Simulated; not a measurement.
A series at Si: from `C=C[SiH3]`, ligands are replaced one by one, each step taking up H₂O and setting free H₂; n counts the steps. PBE0-D4/def2-TZVP geometries. Each molecule was computed in one conformer, which needn't be the lowest.

```tsv
n	molecule	HOMO energy, ωB97M-V/def2-TZVPP (eV)
0	`C=C[SiH3]`	?
1	`C=C[SiH2]O`	-10.20
2	`C=C[SiH](O)O`	-10.31
3	`C=C[Si](O)(O)O`	-10.35
```

Problem. By hand: fit a straight line y = ȳ + b (n − n̄) to the 3 given rows and predict n = 0.

Solution. n̄ = 2.000, ȳ = -10.287; Σ(n − n̄)(y − ȳ) = -0.150, Σ(n − n̄)² = 2.000, so b = -0.075 eV a step. Prediction: -10.287 + (-0.075) × (-2.000) = -10.14 eV.

Problem. By hand: compare with the computed value, -10.25 eV, and give the steps along the whole series.

Solution. The line misses by -0.11 eV (computed minus predicted). Steps: 0.05, -0.11, -0.04 eV.

The steps change sign along the series, so a line is a poor guide. The highest orbital can change its character along such a series. The miss is 73.3 % of the series' range.

Wall-clock times of runs on species here (9 to 12 atoms): PBE0-D4/def2-TZVPP single point (4 runs), 1.9 to 5.5 s each; PBE0-D4/def2-TZVP vibrational analysis (4 runs), 65 s to 4 min each. They ran on 2 to 4 threads of Arm Neoverse V1 or Arm Neoverse V2 (where recorded). Some hosts were shared, and the program was a development build.
